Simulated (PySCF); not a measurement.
C3H4O2Si, SMILES C1(C=C[SiH2]O1)=O. Atoms are numbered in the order given.

```xyz
10

O     -0.3783    -2.3047     0.0000
C     -0.1169    -1.1250     0.0000
C      1.2669    -0.5282     0.0000
C      1.3485     0.8228     0.0000
Si    -0.4250     1.4366     0.0000
O     -1.0924    -0.1484     0.0000
H      2.1163    -1.2298     0.0000
H      2.3059     1.3651     0.0000
H     -0.8486     2.1797    -1.2305
H     -0.8486     2.1797     1.2305
```
Charge 0, spin multiplicity 1.

The structure is a stationary point at PBE-D3(BJ)/def2-SVP. The structure was generated by enumeration, and PubChem lists no compound with its InChIKey, so it may never have been made.

The numbers are results of r2SCAN/def2-TZVP in PySCF, not measurements.

Atomic charges (e):

```json
[
 {"atom": "O1", "meta-Löwdin": "-0.41", "IAO": "-0.42"},
 {"atom": "C2", "meta-Löwdin": "0.49", "IAO": "0.51"},
 {"atom": "C3", "meta-Löwdin": "-0.14", "IAO": "-0.18"},
 {"atom": "C4", "meta-Löwdin": "-0.34", "IAO": "-0.42"},
 {"atom": "Si5", "meta-Löwdin": "0.86", "IAO": "1.01"},
 {"atom": "O6", "meta-Löwdin": "-0.56", "IAO": "-0.59"},
 {"atom": "H7", "meta-Löwdin": "0.14", "IAO": "0.17"},
 {"atom": "H8", "meta-Löwdin": "0.14", "IAO": "0.17"},
 {"atom": "H9", "meta-Löwdin": "-0.09", "IAO": "-0.13"},
 {"atom": "H10", "meta-Löwdin": "-0.09", "IAO": "-0.13"}
]
```

Computed Mayer and Wiberg (Löwdin basis) orders of the bonds:
```
bond     Mayer  Wiberg
-------  -----  ------
O1–C2     2.04    2.68
C2–C3     1.01    1.16
C3–C4     1.81    2.01
C4–Si5    0.97    1.09
C2–O6     1.12    1.60
Si5–O6    1.02    1.32
C3–H7     0.95    0.83
C4–H8     0.93    0.86
Si5–H9    0.93    0.93
Si5–H10   0.93    0.93
```
